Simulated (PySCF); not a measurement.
**Size series: nanocrystal SiC surface**

All values: TDA B3LYP/6-31G*, gas phase, PySCF SCF with an in-house response code, fitting set def2-universal-JFIT up to Ne and JKFIT beyond, grid level 1 (kernel 0), vertical, one conformer each, geometries GFN2-xTB; core orbitals frozen in the response, virtual orbitals above 1.5 Eh left out. The lowest 6 singlets were sought, and the brightest is taken among them. The runs took 6 to 20 CPU minutes each on shared server CPUs.

Some members have dark charge-transfer states, which this functional places too low. Without diffuse functions Rydberg states are missing, so unbound LUMOs, wide gaps and states within about 2 eV of the ionisation energy come out too high, and electron affinities are rough. Tubes, flakes and crystal cuts are finite pieces capped as the formulas show; sizes are those of the cut before relaxation.

| diameter / angstrom | formula | HOMO-LUMO gap / eV | S1 / eV | HOMO / eV | brightest singlet sought / eV | f(S1) |
| --- | --- | --- | --- | --- | --- | --- |
| 8 | C14H30O2Si14 | 6.47 | 5.71 | -6.88 | 6.00 | 0.004 |
| 8.7 | C14H32OSi15 | 5.09 | 4.38 | -5.65 | 5.58 | 0.004 |
| 9.7 | C11H26O3Si10 | 6.78 | 6.00 | -6.44 | 6.29 | 0.001 |
| 12.3 | C14H36O2Si12 | 6.88 | 6.19 | -7.13 | 6.40 | 0.002 |

Hardware for the timed runs behind this: 4 threads of Arm Neoverse V1. The hosts were shared with other jobs.
